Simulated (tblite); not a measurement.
C7H14BNS.
Atom-mapped SMILES: `[CH3:1][C:2]#[N+:3][BH2-:4][C@@H:5]1[CH2:6][C@@:7]1([CH3:8])[S:9][CH3:10]` (hydrogens: H11, H12, H13 on C1; H14, H15 on B4; H16 on C5; H17, H18 on C6; H19, H20, H21 on C8; H22, H23, H24 on C10)
Bond orders are those of one Lewis drawing.

Computed with GFN2-xTB (tblite), gas phase: L-BFGS steps from a force-field or distance-geometry start until the largest atomic force falls under 0.01 eV/Å.

Step 19: E = -802.1009 eV
```
atom  x, y, z in Å  |  force x, y, z in eV/Å
C1      4.5581   -0.6767   -0.1650   -0.006  -0.009  -0.011
C2      3.2325   -0.1792    0.0361    0.005  -0.003  -0.011
N3      2.1714    0.2287    0.2057    0.010   0.033   0.039
B4      0.8396    0.7869    0.4847    0.014  -0.008  -0.001
C5     -0.2037    0.0729   -0.5372   -0.030   0.004   0.031
C6     -0.8706    0.8326   -1.6495   -0.017   0.007   0.014
C7     -1.6701    0.3894   -0.4605   -0.010  -0.021  -0.026
C8     -2.2077    1.3936    0.5261    0.017  -0.026  -0.027
S9     -2.8270   -0.9706   -0.7852    0.018   0.021  -0.013
C10    -2.6704   -1.8915    0.7741    0.006   0.011  -0.012
H11     4.5972   -1.2505   -1.0905    0.017  -0.015  -0.012
H12     5.2585    0.1565   -0.2299   -0.009  -0.001  -0.006
H13     4.8427   -1.3185    0.6692   -0.002  -0.007  -0.006
H14     0.6344    0.5183    1.6309   -0.009  -0.021  -0.004
H15     0.9615    1.9598    0.2984   -0.021  -0.010   0.015
H16     0.0145   -0.9653   -0.7796    0.004   0.013   0.020
H17    -1.0503    0.3404   -2.5952    0.013   0.003   0.007
H18    -0.6673    1.8899   -1.7344   -0.006   0.018  -0.043
H19    -1.5846    2.2840    0.5278   -0.008  -0.011   0.014
H20    -2.2009    0.9723    1.5313   -0.037   0.048  -0.005
H21    -3.2287    1.6721    0.2643    0.030  -0.007   0.012
H22    -3.0812   -1.3058    1.5909   -0.005  -0.001   0.005
H23    -3.2379   -2.8083    0.6527    0.017  -0.011   0.009
H24    -1.6218   -2.1113    0.9503    0.007  -0.009   0.015
```

Step 20: E = -802.1014 eV
```
atom  x, y, z in Å  |  force x, y, z in eV/Å
C1      4.5578   -0.6776   -0.1659   -0.009  -0.009  -0.010
C2      3.2319   -0.1805    0.0348   -0.013   0.008  -0.007
N3      2.1717    0.2301    0.2055    0.019   0.023   0.041
B4      0.8396    0.7879    0.4861    0.009  -0.009   0.013
C5     -0.2039    0.0745   -0.5367   -0.026   0.001   0.025
C6     -0.8711    0.8325   -1.6501    0.003   0.008   0.003
C7     -1.6709    0.3904   -0.4619    0.015  -0.026   0.008
C8     -2.2076    1.3940    0.5256    0.002  -0.019  -0.019
S9     -2.8258   -0.9701   -0.7840   -0.004   0.007  -0.039
C10    -2.6699   -1.8918    0.7742    0.008   0.006   0.003
H11     4.5988   -1.2515   -1.0911    0.012  -0.014  -0.016
H12     5.2571    0.1563   -0.2303   -0.003   0.005  -0.008
H13     4.8428   -1.3190    0.6682   -0.004  -0.009  -0.001
H14     0.6327    0.5153    1.6326    0.005  -0.009  -0.032
H15     0.9616    1.9618    0.3019   -0.024  -0.027   0.019
H16     0.0159   -0.9638   -0.7792   -0.003   0.023   0.024
H17    -1.0474    0.3381   -2.5950    0.003   0.000   0.001
H18    -0.6683    1.8895   -1.7383   -0.006   0.026  -0.035
H19    -1.5852    2.2847    0.5290   -0.001  -0.012   0.011
H20    -2.2032    0.9726    1.5310   -0.026   0.044  -0.012
H21    -3.2284    1.6730    0.2644    0.020  -0.003   0.004
H22    -3.0818   -1.3061    1.5907   -0.002  -0.004   0.006
H23    -3.2370   -2.8092    0.6530    0.021   0.000   0.005
H24    -1.6212   -2.1113    0.9512    0.004  -0.007   0.016
```

Q: Estimate the geometry and energy of step 21. (The exact step hangs on the optimiser's Hessian estimate; all steps are aligned on step 20, rigid shifts and turns removed.)

A: E = -802.1019 eV, largest force 0.055 eV/Å
```
atom  x, y, z in Å  |  force x, y, z in eV/Å
C1      4.5573   -0.6785   -0.1671   -0.009  -0.008  -0.009
C2      3.2311   -0.1817    0.0334   -0.023   0.014  -0.003
N3      2.1723    0.2319    0.2061    0.024   0.010   0.037
B4      0.8397    0.7886    0.4875   -0.001  -0.009   0.021
C5     -0.2043    0.0761   -0.5357   -0.008   0.002   0.010
C6     -0.8715    0.8327   -1.6507    0.022   0.007  -0.006
C7     -1.6716    0.3910   -0.4630    0.030  -0.018   0.035
C8     -2.2075    1.3941    0.5248   -0.013  -0.003  -0.004
S9     -2.8248   -0.9696   -0.7835   -0.021  -0.015  -0.049
C10    -2.6693   -1.8919    0.7743    0.008   0.001   0.012
H11     4.6005   -1.2528   -1.0920    0.006  -0.011  -0.016
H12     5.2556    0.1562   -0.2308    0.000   0.005  -0.009
H13     4.8428   -1.3195    0.6673   -0.007  -0.008   0.000
H14     0.6312    0.5123    1.6337    0.014  -0.001  -0.044
H15     0.9614    1.9631    0.3056   -0.026  -0.033   0.022
H16     0.0172   -0.9619   -0.7783   -0.008   0.024   0.024
H17    -1.0446    0.3359   -2.5949   -0.004  -0.003  -0.001
H18    -0.6693    1.8896   -1.7428   -0.007   0.024  -0.022
H19    -1.5857    2.2850    0.5303    0.009  -0.011   0.004
H20    -2.2059    0.9736    1.5305   -0.013   0.030  -0.010
H21    -3.2278    1.6739    0.2645    0.003   0.002  -0.010
H22    -3.0824   -1.3066    1.5907    0.003  -0.007   0.004
H23    -3.2357   -2.8101    0.6534    0.024   0.009   0.000
H24    -1.6206   -2.1115    0.9523   -0.001  -0.002   0.014
```

The energy changes by -0.0005 eV. The first-order estimate −F·Δx gives -0.0006 eV and the mean of the old and new forces, exact on a quadratic surface, -0.0005 eV. The step makes an angle of 64° with the force vector and moves no atom by more than 0.005 Å.

The cost below is that of the whole relaxation. The run took 3.9 s of wall time on one thread of an AMD EPYC, on a shared host.
